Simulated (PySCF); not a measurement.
A PySCF script (with the pyscf-properties extension) for the NMR shieldings of `CCC#[N+][BH2-]OCC`, C$_{5}$H$_{12}$BNO, on a GFN2-xTB geometry:

```python
import basis_set_exchange as bse
import numpy as np
from pyscf import gto, dft
from pyscf.prop import nmr

atoms = """
C    -2.271104    1.421413   -0.695677
C    -2.532310   -0.087416   -0.745601
C    -1.614664   -0.800417    0.096345
N    -0.895966   -1.370903    0.787758
B     0.526481   -1.765736    1.345146
O     1.436862   -1.215928    0.386325
C     1.694792    0.152047    0.405616
C     2.898378    0.464251   -0.478542
H    -1.274982    1.648515   -1.067914
H    -2.351797    1.790091    0.323926
H    -2.999759    1.939670   -1.313713
H    -3.550534   -0.306906   -0.410624
H    -2.419370   -0.459933   -1.768150
H     0.542345   -2.948360    1.312885
H     0.526239   -1.264242    2.432456
H     0.814681    0.714559    0.033968
H     1.887366    0.497546    1.434901
H     3.117747    1.529192   -0.456541
H     3.763894   -0.087741   -0.122759
H     2.696553    0.160975   -1.502840
"""
names = dict.fromkeys(["C", "N", "B", "O", "H"], "pcSseg-1")
basis = {el: gto.basis.parse(bse.get_basis(n, elements=[el], fmt="nwchem")) for el, n in names.items()}
mol = gto.M(atom=atoms, basis=basis, charge=0, verbose=0)
mf = dft.RKS(mol, xc="PBE0")
mf.grids.level = 2
mf.grids.alignment = dft.numint.BLKSIZE   # the property module wants whole blocks of grid points
mf.conv_tol = 1e-9
mf.kernel()

calc = nmr.RKS(mf)   # GIAO
C = mf.mo_coeff
Co = C[:, mf.mo_occ > 0]
resp = mf.gen_response(singlet=True, hermi=2)
def vind(x):   # induced exchange potential for any number of trial vectors
    d = np.einsum("pi,xij,qj->xpq", C, 2 * x.reshape(-1, C.shape[1], Co.shape[1]), Co, optimize=True)
    return np.einsum("xpq,pi,qj->xij", resp(d - d.transpose(0, 2, 1)), C, Co, optimize=True).ravel()
mo1, _ = nmr.rhf.solve_mo1(calc, with_cphf=vind)
sigma = calc.kernel(mo1)
for i, s in enumerate(sigma):   # ppm
    print("%2d %-2s %9.2f" % (i, mol.atom_pure_symbol(i), np.trace(s) / 3))
```

**Question.** What are the results?

**Answer.** 
```
 0 C     173.65
 1 C     174.24
 2 C      56.00
 3 N      24.93
 4 B     110.77
 5 O     260.91
 6 C     119.44
 7 C     166.09
 8 H      29.96
 9 H      30.22
10 H      30.30
11 H      29.05
12 H      28.99
13 H      28.73
14 H      28.80
15 H      28.08
16 H      28.19
17 H      30.78
18 H      30.15
19 H      30.40
```

These numbers come from an equivalent density-fitted implementation of the same equations, which agrees with the script to about 0.01 ppm for H and up to a few tenths of a ppm for heavy atoms, so last digits may differ.

Size and cost of the density-fitted run: 196 basis functions, 29 s wall time on 1 thread of an Arm Neoverse V2, shared host; peak memory 0.79 GiB.
